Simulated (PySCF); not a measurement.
## Spin–orbit doublets of 2p levels

Compound: C2H7NOSi.
Z-matrix (Å and degrees, PBE0-D3(BJ)/def2-SVP geometry), rows numbered from 1:
```
C 
N   1  1.2610
Si  2  1.7532  1  125.37
O   3  1.6543  2  108.69  1   125.74
C   4  1.4030  3  124.18  2    58.23
H   1  1.1129  2  124.66  3     0.46
H   1  1.1069  2  120.67  3  -179.26
H   3  1.4931  2  112.98  1     8.26
H   3  1.4937  2  106.43  1  -114.30
H   5  1.1005  4  108.65  3  -172.49
H   5  1.1036  4  111.83  3   -52.87
H   5  1.1055  4  111.64  3    68.51
```

Computed with delta-SCF UKS SCAN, pcX-2 on the ionised atom, pcseg-1 elsewhere, spin-free X2C (PySCF). Each binding energy is the total energy of the core-ionised species, with the hole localised on one atom, minus that of the ground state; both are solved self-consistently, so orbital relaxation is included. Spin–orbit and ligand-field terms were added within each 2p shell after the spin-free SCF. The splitting includes the ligand field, and 2p3/2 is the mean of two sublevels.

Question: Give the 2p3/2 and 2p1/2 binding energies and the splitting.

Answer: 
```json
{"atom": "Si3", "environment": "oxygen-bound silicon", "2p3/2 (eV)": "107.35", "2p1/2 (eV)": "107.97", "splitting (eV)": "0.62", "mean of the shell (eV)": "107.56"}
```

Question: What are the 1s binding energies of the same atoms?

Answer: Si3 1847.33 eV.

Question: Which Kα1 and Kα2 emission energies and wavelengths follow?

Answer: The photon carries the difference of the 1s-hole and 2p-hole states, both at the ground state's geometry; λ = 12398.42 eV Å/E.

```csv
atom,Kα1 (eV),Kα2 (eV),λ(Kα1) (Å),λ(Kα2) (Å)
Si3,1739.98,1739.36,7.1256,7.1282
```

Question: And the 1s levels of the other atoms?

Answer: C1 (C=N carbon) 292.27 eV; C5 (methoxy carbon) 292.31 eV; N2 (C=N nitrogen) 404.54 eV; O4 (silyl ether oxygen) 538.02 eV.

Geometry: PBE0-D3(BJ)/def2-SVP, one conformer, isolated molecule.

On an Arm Neoverse V1 with one thread, shared host, this took 45 s.
